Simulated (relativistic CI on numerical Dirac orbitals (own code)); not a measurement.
Line list: Forbidden lines, Fr⁷⁸⁺

These numbers are calculated, not measured: Dirac-Coulomb-Breit CI, separate exchange-only KLI orbitals for each configuration, QED by a radiative potential, unscaled Slater integrals (own radial code, finite nucleus).

CI space (outside the closed core 1s2): 2s2 2p5, 2s 2p6, 2s2 2p4 3s, 2p6 3s, 2s2 2p4 3p, 2p6 3p, 2s2 2p4 3d, 2p6 3d, 2s 2p5 3s, 2s 2p5 3p, 2s 2p5 3d, 2s2 2p4 4s, 2s2 2p4 4p, 2s2 2p4 4d, 2s2 2p4 4f, 2s2 2p3 3s2, 2s2 2p3 3s 3p, 2s2 2p4 5s, 2s2 2p3 3s 3d, 2s2 2p4 5p, 2s2 2p3 3p2, 2s2 2p4 5d, 2s 2p5 4s, 2s2 2p4 5f, 2s2 2p4 5g, 2s 2p5 4p, 2s2 2p3 3p 3d, 2s 2p5 4d, 2s 2p5 4f, 2s 2p4 3s2, 2s2 2p3 3d2, 2s 2p4 3s 3p, 2s 2p4 3s 3d, 2s 2p4 3p2, 2s 2p5 5s, 2s 2p4 3p 3d. Levels of other configurations are missing.

| λ vac (Å) | Lower | Upper | Type | A (s⁻¹) | log gf |
| --- | --- | --- | --- | --- | --- |
| 0.6415 | 2s2 2p5 2P°_1/2 [2] | 2s2 2p4 5f 2F°_5/2 [325] | E2 | 1.14e+13 | -2.38 |
| 0.6422 | 2s2 2p5 2P°_3/2 [1] | 2s2 2p4 5f 2D°_5/2 [164] | E2 | 1.32e+13 | -2.31 |
| 0.6422 | 2s2 2p5 2P°_3/2 [1] | 2s2 2p4 5f 2F°_7/2 [162] | E2 | 1.09e+13 | -2.27 |
| 0.7114 | 2s2 2p5 2P°_1/2 [2] | 2s2 2p4 4f 2P°_3/2 [242] | E2 | 2.22e+13 | -2.17 |
| 0.7121 | 2s2 2p5 2P°_1/2 [2] | 2s2 2p4 4f 2F°_5/2 [239] | E2 | 1.47e+13 | -2.17 |
| 0.7130 | 2s2 2p5 2P°_3/2 [1] | 2s2 2p4 4f 2D°_5/2 [116] | E2 | 1.79e+13 | -2.09 |
| 0.7130 | 2s2 2p5 2P°_3/2 [1] | 2s2 2p4 4f 2F°_7/2 [114] | E2 | 1.53e+13 | -2.03 |
| 0.7159 | 2s 2p6 2S_1/2 [3] | 2s 2p5 4f 2D_3/2 [273] | E2 | 2.34e+13 | -2.14 |
| 0.7396 | 2s2 2p5 2P°_3/2 [1] | 2s 2p5 3d 2D°_5/2 [86] | E2 | 1.72e+13 | -2.07 |
| 0.7401 | 2s2 2p5 2P°_3/2 [1] | 2s 2p5 3d 2F°_7/2 [85] | E2 | 2.37e+13 | -1.81 |
| 0.7407 | 2s 2p6 2S_1/2 [3] | 2p6 3d 2D_5/2 [223] | E2 | 2.57e+13 | -1.90 |
| 0.7408 | 2s2 2p5 2P°_1/2 [2] | 2s 2p5 3d 2P°_3/2 [190] | E2 | 3.84e+13 | -1.90 |
| 0.7409 | 2s2 2p5 2P°_1/2 [2] | 2s 2p5 3d 2F°_5/2 [189] | E2 | 2.99e+13 | -1.83 |
| 0.7435 | 2s2 2p5 2P°_3/2 [1] | 2s 2p5 3d 2D°_3/2 [81] | E2 | 4.07e+13 | -1.87 |
| 0.7444 | 2s2 2p5 2P°_3/2 [1] | 2s 2p5 3d 4D°_7/2 [80] | E2 | 1.40e+13 | -2.03 |
| 0.7444 | 2s2 2p5 2P°_3/2 [1] | 2s 2p5 3d 2D°_5/2 [79] | E2 | 2.19e+13 | -1.96 |
| 0.7493 | 2s 2p6 2S_1/2 [3] | 2p6 3d 2D_3/2 [200] | E2 | 2.80e+13 | -2.03 |
| 0.7500 | 2s2 2p5 2P°_1/2 [2] | 2s 2p5 3d 2F°_5/2 [184] | E2 | 1.89e+13 | -2.02 |
| 0.7532 | 2s2 2p5 2P°_3/2 [1] | 2s 2p5 3d 4D°_5/2 [74] | E2 | 9.18e+12 | -2.33 |
| 0.7536 | 2s2 2p5 2P°_3/2 [1] | 2s 2p5 3d 2F°_7/2 [72] | E2 | 1.94e+13 | -1.88 |

Terms are leading LS components. Brackets give the number of a level in order of energy, since labels repeat. The list gives strong lines, with weight on those to low levels, among the lowest 351 of 1520 levels, so that lines to higher ones, which can be the strongest, are missing. Levels whose partners in the same complex of configurations lie outside the list can be far off, and so can their lines. Rates are taken at the computed energies, electric ones in the length gauge.

At this charge energies of transitions that change n are usually good to better than 1 %, and those within a shell (Δn = 0) to a few per cent.

LS names give the leading component of a level, which can be under half, so a name can repeat, a term be missing and a line seem to break the LS rules.

Run time: the calculation behind this took 4.7 s (wall time) on one thread (processor not recorded).
